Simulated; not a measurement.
Reaction (ligand exchange at the Si–S bond): `C#C[SiH2]S[SiH3]` + `O[SiH](F)F` → `F[SiH](F)O[SiH3]` + `C#C[SiH2]S`

Computed with an electronic-structure code on PBE0-D4/def2-TZVP structures; ΔE is electronic, products minus reactants. CCSD(T)/CBS adds triple-zeta CCSD(T) − MP2 to the extrapolated MP2 energy (def2 sets, frozen cores). DFT in def2-TZVPP. B3LYP here is the variant with VWN-RPA as its local correlation; programs differ in this. Each species was taken in one conformer, which may not be the lowest.

(1) Is it downhill or uphill in electronic energy at CCSD(T)/CBS, and by how much? (An estimate is asked.)

(2) What do these levels give: PBE-D4, B3LYP-D4, ωB97X-V, ωB97M-V, B2PLYP, PBE, r2SCAN, HF/def2-TZVPP, MP2/def2-TZVPP, CCSD/def2-TZVPP, MP2/CBS(def2), CCSD/CBS(def2)? (Best estimate.)

Largest T1 diagnostic among the species: 0.012.

Results:

(1) The calculation gave: Downhill: ΔE = -37.7 kJ/mol.

(2) Computed: PBE-D4 -21.5, B3LYP-D4 -41.1, ωB97X-V -38.2, ωB97M-V -36.7, B2PLYP -44.8, PBE -25.8, r2SCAN -34.3, HF/def2-TZVPP -65.7, MP2/def2-TZVPP -35.2, CCSD/def2-TZVPP -45.5, MP2/CBS(def2) -32.6, CCSD/CBS(def2) -42.9 kJ/mol.

From PBE to PBE0 (25 % exact exchange), in def2-TZVPP and without D4, ΔE moves by −4.4 kJ/mol. The D4 term adds +7.0 kJ/mol with B3LYP and +3.8 kJ/mol with PBE0; it sums over pairs of atoms, weighted by their polarisabilities, and B3LYP, whose exchange is more repulsive, gets the larger term. In def2-TZVPP, CCSD(T) changes the Hartree–Fock value by +25.5 kJ/mol (the triples alone add +5.2 kJ/mol) and MP2 changes it by +30.6 kJ/mol.

Wall times of runs on species here (6 to 11 atoms): PBE-D4/def2-TZVPP single point (4 runs), 1.6 to 4 s each; B97M-V/def2-TZVPP single point (3 runs), 4.9 to 12 s each; wB97M-V/def2-TZVPP single point (4 runs), 6.5 to 13 s each; PBE0-D4/def2-TZVP vibrational analysis (3 runs), 49 s to 2.1 min each. They ran on 2 to 4 threads of various Arm Neoverse and Intel Xeon processors (where recorded). Some hosts were shared, and the program was a development build.
